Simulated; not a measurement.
Saddle point of CH10N2Si, closed shell (CH₇NSi ([CH3][NH][SiH3]) + NH₃ → SiNH₅ ([NH2][SiH3]) + CH₅N ([CH3][NH2]); bonds formed: Si1–N8, N2–H7; bonds broken: Si1–N2, H7–N8), PBE0-D4/def2-TZVP structure:

```xyz
14
angstrom
Si -0.8196 0.8088 0.4150
N -0.0548 -0.8040 -0.2469
C 0.3976 -0.7771 -1.6312
H -1.8628 0.8185 -0.7106
H -0.1344 2.0824 0.0329
H -1.7781 0.7365 1.5612
H 0.6993 -0.5765 0.6899
N 0.7151 0.3869 1.6552
H -0.6779 -1.5890 -0.0878
H -0.4154 -0.4899 -2.3051
H 0.7911 -1.7482 -1.9381
H 1.1950 -0.0381 -1.7326
H 1.4610 1.0693 1.6942
H 0.4838 0.1204 2.6039
```

Energies are electronic, without zero-point energy. Barriers and step energies count from the start structure reached by relaxing down the imaginary mode; all methods use the PBE0-D4 structures, on which another method's saddle can fall below an end. Program: an electronic-structure code. Basis: def2-TZVPP, with def2-QZVPP for the basis limit. Cores are frozen in the correlated methods. B3LYP uses VWN-RPA correlation. Extrapolation: Hartree–Fock as exp(−7.88 √X), correlation as X^−2.97.

```json
{"method": "SPW92", "barrier (kJ/mol)": "73.3", "step energy (kJ/mol)": "-10.0"}
{"method": "PBE-D4", "barrier (kJ/mol)": "?", "step energy (kJ/mol)": "-7.8"}
{"method": "BLYP-D4", "barrier (kJ/mol)": "128.5", "step energy (kJ/mol)": "-6.3"}
{"method": "r2SCAN-D4", "barrier (kJ/mol)": "?", "step energy (kJ/mol)": "-7.0"}
{"method": "B97M-V", "barrier (kJ/mol)": "134.6", "step energy (kJ/mol)": "-7.3"}
{"method": "PBE0-D4", "barrier (kJ/mol)": "120.3", "step energy (kJ/mol)": "-8.0"}
{"method": "B3LYP-D4", "barrier (kJ/mol)": "137.1", "step energy (kJ/mol)": "-7.0"}
{"method": "r2SCAN0-D4", "barrier (kJ/mol)": "127.8", "step energy (kJ/mol)": "-7.5"}
{"method": "BHLYP-D4", "barrier (kJ/mol)": "152.8", "step energy (kJ/mol)": "-7.4"}
{"method": "CAM-B3LYP-D4", "barrier (kJ/mol)": "138.9", "step energy (kJ/mol)": "-8.0"}
{"method": "wB97X-V", "barrier (kJ/mol)": "135.8", "step energy (kJ/mol)": "-7.1"}
{"method": "wB97M-V", "barrier (kJ/mol)": "133.3", "step energy (kJ/mol)": "-6.7"}
{"method": "B2PLYP", "barrier (kJ/mol)": "142.0", "step energy (kJ/mol)": "-7.4"}
{"method": "PBE-QIDH", "barrier (kJ/mol)": "129.7", "step energy (kJ/mol)": "-7.4"}
{"method": "RPA on PBE", "barrier (kJ/mol)": "?", "step energy (kJ/mol)": "-5.2"}
{"method": "HF", "barrier (kJ/mol)": "203.5", "step energy (kJ/mol)": "-8.3"}
{"method": "MP2", "barrier (kJ/mol)": "131.7", "step energy (kJ/mol)": "-5.0"}
{"method": "CCSD", "barrier (kJ/mol)": "148.7", "step energy (kJ/mol)": "-6.0"}
{"method": "CCSD(T)", "barrier (kJ/mol)": "138.6", "step energy (kJ/mol)": "-5.7"}
```

(1) Fill in the withheld barriers. (An estimate is asked for; the value comes from the calculation.)

The T1 diagnostic stays at or below 0.010.

## Answers

(1) Computed: r2SCAN-D4 119.7; RPA on PBE 139.2; PBE-D4 107.8 kJ/mol. Each is the energy of the saddle less that of the start structure, by the same method.

For comparison, the barrier by CCSD(T) at an estimated basis limit (MP2 extrapolated from triple and quadruple zeta, plus CCSD(T) − MP2 in triple zeta) is 138.8 kJ/mol.

Labels in which every atom is bracketed show which atoms are joined, not bond orders.

For scale, one of the runs: CCSD(T)/def2-TZVPP, 275 basis functions, launched by `dft run in.yaml --threads 8 --pin off --events-out ev --progress --plain --max-ram 19148MiB`. Time: 56 s of wall clock on 8 CPU threads of an Intel Xeon Platinum 8488C; the host was shared. Peak host memory: 7.5 GiB.
